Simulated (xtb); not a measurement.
xtb input:

```bash
xtb mol.xyz --gfn 1 --sp --chrg 1 --uhf 0
```
mol.xyz:
```
3

O     -0.00000000    -0.00000000    -1.03556991
Si     0.00000000     0.00000000     0.45356387
H      0.00000000     0.00000000     1.93466511
```

Problem. Which total energy does the run end on?

Solution. -6.59629 Eh (GFN1-xTB).
